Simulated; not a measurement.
Po+, configuration [Hg] 6p3 (the NIST ground configuration).

Method: Dirac Kohn-Sham, AM05, spin-unpolarised, spherical densities, finite nucleus; open shells fill j = l - 1/2 first; Fermi nuclear charge, rms radius 5.5628 fm; computed with a radial shooting solver on a logarithmic mesh with Libxc functionals.

Energy parts (eV):
| part | energy |
|---|---|
| total | -604877.99 |
| kinetic | 709578.19 |
| electron-nucleus | -1535044.42 |
| Hartree | 231347.98 |
| exchange-correlation | -10759.73 |

Orbitals (lengths in bohr, moments of r in powers of bohr; <r^-3> diverges for s and p1/2; r(90%) holds 90 % of the orbital's charge):
orbital	occ.	eigenvalue (eV)	<r^2>	<r^-3>	r(90%)
1s1/2	2	-92975.37	0.0003361	-	0.0286
2s1/2	2	-16774.42	0.005025	-	0.102
2p1/2	2	-16135.79	0.003519	-	0.0887
2p3/2	4	-13682.66	0.004697	25450	0.101
3s1/2	2	-4076.092	0.03253	-	0.248
3p1/2	2	-3784.817	0.02947	-	0.240
3p3/2	4	-3233.764	0.03576	6069	0.263
3d3/2	4	-2753.830	0.02717	1069	0.237
3d5/2	6	-2637.348	0.02886	863.3	0.243
4s1/2	2	-952.9240	0.1549	-	0.531
4p1/2	2	-825.3846	0.1564	-	0.538
4p3/2	4	-688.4515	0.1869	1515	0.587
4d3/2	4	-480.2922	0.1923	244.2	0.607
4d5/2	6	-454.7275	0.2026	192.3	0.623
4f5/2	6	-183.6963	0.2162	43.55	0.673
5s1/2	2	-178.8900	0.7348	-	1.15
4f7/2	8	-177.7140	0.2223	41.17	0.682
5p1/2	2	-133.8158	0.8310	-	1.23
5p3/2	4	-106.5091	1.011	298.3	1.36
5d3/2	4	-42.8941	1.530	33.90	1.72
5d5/2	6	-39.4326	1.640	26.04	1.78
6s1/2	2	-24.3741	4.609	-	2.93
6p1/2	2	-14.6019	6.635	-	3.56
6p3/2	1	-11.8071	8.462	29.36	4.03

The highest occupied level is 6p3/2 at -11.807 eV. The electron density at the nucleus is 3.207e+06 e/bohr^3.

Run time: the run behind this took 0.17 s on one thread (processor not recorded).
